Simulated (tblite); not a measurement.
C5H11ClOSi2.
Structure used (GFN2-xTB), in Å, numbered top down from 1:
```
atom  x, y, z in Å
C1     2.363   -0.278   -0.735
C2     1.376   -0.918    0.243
C3     0.269    0.037    0.592
C4     0.499    1.043    1.611
O5    -0.289    1.884    1.952
Cl6    2.064    1.021    2.421
C7    -0.944    0.065    0.001
Si8   -1.399   -1.190   -1.345
Si9   -2.228    1.369    0.539
H10    3.141   -0.990   -0.999
H11    2.832    0.595   -0.290
H12    1.850    0.030   -1.643
H13    1.909   -1.215    1.148
H14    0.949   -1.813   -0.210
H15   -1.463   -2.520   -0.730
H16   -2.695   -0.839   -1.917
H17   -0.390   -1.182   -2.409
H18   -3.401    1.059   -0.302
H19   -1.798    2.709    0.156
H20   -2.651    1.144    1.917
```

All values are computed: GFN2-xTB (tblite) harmonic vibrations without scaling, gas phase. Against measured fundamentals such values can be off by several per cent, at times by over 20. Modes of hydrogen on silicon can be 10 to 20 % off. One conformer, not necessarily the lowest.

Harmonic wavenumbers (cm⁻¹): 50.7, 65.1, 99.7, 115.9, 138.2, 160.9, 197.0, 203.0, 267.9, 288.6, 310.0, 347.4, 373.0, 435.9, 468.5, 514.2, 524.8, 538.4, 595.3, 603.0, 667.5, 686.9, 716.8, 768.0, 787.2, 802.1, 826.4, 858.4, 892.4, 900.9, 962.5, 1025.1, 1079.7, 1084.7, 1219.1, 1260.7, 1314.3, 1407.3, 1472.0, 1496.5, 1500.1, 1569.0, 1705.0, 2156.5, 2229.2, 2238.1, 2286.1, 2303.0, 2305.5, 2986.1, 2996.9, 3036.5, 3039.8, 3047.8.

A = 1269, B = 757.1, C = 503.8 MHz; mass 178.004 u (most abundant isotopes); point group C1, symmetry number 1.

Task: What is the zero-point energy?

Result: Half the sum of the wavenumbers: 29963 cm⁻¹ = 85.67 kcal/mol.

Task: Give the ideal-gas entropy at 298.15 K and 1 bar in the rigid-rotor, harmonic-oscillator model (classical rotation).

Result: Translation 41.46, rotation 30.87, vibration 39.07: S = 111.4 cal/(mol K).

Task: And Cp and H(298.15 K) − H(0)?

Result: Cp = 48.88 cal/(mol K), of which vibrations give 40.94 (their classical limit is 54 R = 107.3); H(298.15 K) − H(0) = 8.64 kcal/mol without the zero-point energy, 6.27 from vibrations.

Task: Blend soft modes into free rotors: weight 1/[1 + (100 cm⁻¹/ν̃)⁴] for the oscillator and the rest for a rotor with moment μB/(μ + B), μ = h/(8π²ν), B = 10⁻⁴⁴ kg m². What vibrational entropy results?

Result: 36.50 cal/(mol K) in place of 39.07, which changes −T·S at 298.15 K by +0.76 kcal/mol.

Task: What must be added to the electronic energy to get the Gibbs energy at 298.15 K and 1 bar?

Result: ZPE + [H(298.15 K) − H(0)] − T·S = 85.67 + 8.64 − 33.21 = 61.10 kcal/mol.

Hindered rotation and anharmonicity are outside this model. Other conformers, if any are populated, would add a mixing term that is left out. The structure is chiral; the term R ln 2 for an equal mix with its mirror image is left out.

Cost: the GFN2-xTB harmonic vibrations run behind this (20 atoms in its input) needed 1.2 s (wall time) on one thread of Arm Neoverse V1. The host was shared with other jobs, which can slow a run.
